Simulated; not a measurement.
Consider the substitution at a C–Si bond: `CC#C[SiH3]` + `C=N` → `C=NC#CC` + SiH₄.

Gas-phase electronic energies from the program, PBE0-D4/def2-TZVP geometries. CBS: MP2 limit from def2 TZ/QZ plus the TZ coupled-cluster correction, frozen cores. This one scheme is used for every species. DFT in def2-TZVPP. HSE06 is defined as in plane-wave codes.

`CC#C[SiH3]`:

```xyz
10

C     0.145    2.166    0.527
C     0.049    0.763    0.186
C    -0.031   -0.410   -0.099
Si   -0.145   -2.169   -0.527
H     1.168    2.428    0.808
H    -0.510    2.408    1.367
H    -0.144    2.792   -0.321
H    -1.294   -2.393   -1.441
H    -0.341   -2.977    0.703
H     1.103   -2.607   -1.202
```

`C=N`:

Cartesian coordinates in Å:
```
C 0.345 0.179 0.037
N -0.374 -0.836 -0.172
H -0.037 1.186 0.244
H 1.431 0.069 0.014
H -1.365 -0.598 -0.123
```

`C=NC#CC`:

Cartesian coordinates in Å:
```
C -1.061 1.947 -1.397
N -1.427 0.923 -0.741
C -0.543 0.132 -0.134
C 0.161 -0.653 0.453
C 1.011 -1.592 1.155
H -0.016 2.245 -1.510
H -1.827 2.556 -1.871
H 2.067 -1.324 1.079
H 0.747 -1.633 2.216
H 0.888 -2.601 0.750
```

SiH₄:

Z-matrix (Å, degrees):
```
Si
H 1 1.485
H 1 1.485 2 109.5
H 1 1.485 2 109.5 3 -120.0
H 1 1.485 2 109.5 3 120.0
```

CCSD(T)/CBS gives +0.92 eV.

(1) Another level gave +0.64 eV. Which?
A. revPBE-D4/def2-TZVPP
B. CCSD/def2-TZVPP
C. HSE06-D4/def2-TZVPP
D. B2PLYP/def2-TZVPP

Largest T1 diagnostic among the species: 0.013.

## Answers

(1) A. revPBE-D4 0.64, B2PLYP 0.81, CCSD/def2-TZVPP 0.92, HSE06-D4 0.71 eV.

Leaving LDA and LC-ωPBE aside and taking each functional with its dispersion term where it has one, the values, not all of them listed here, spread over 0.25 eV, from PBE-D4 to ωB97M-V. LDA lies −0.14 eV from PBE without D4. From PBE to PBE0 (25 % exact exchange), in def2-TZVPP and without D4, ΔE moves by +0.09 eV. At CCSD(T), def2-SVP lies −0.23 eV from the extrapolated value and def2-TZVPP −0.03 eV.

CCSD(T)/CBS has its own doubt, a few kJ/mol and more with outer-core shells, so smaller differences from it don't rank the levels.

Wall-clock times of runs on species here (5 to 10 atoms): revPBE-D4/def2-TZVPP single point (4 runs), 1 to 7.5 s each; CCSD(T)/def2-SVP single point (4 runs), 0.15 to 13 s each; LC-wPBE/def2-TZVPP single point (2 runs), 3 to 7 s each; B97M-V/def2-TZVPP single point (4 runs), 2 to 19 s each; PBE0-D4/def2-TZVP relaxation (4 runs), 2 to 80 s each; PBE0-D4/def2-TZVP vibrational analysis (4 runs), 9 s to 6.1 min each. They ran on 2 threads of Arm Neoverse V1 or Intel Xeon at 2.5 GHz (where recorded). Some hosts were shared, so the times are rough. The program was a development build.
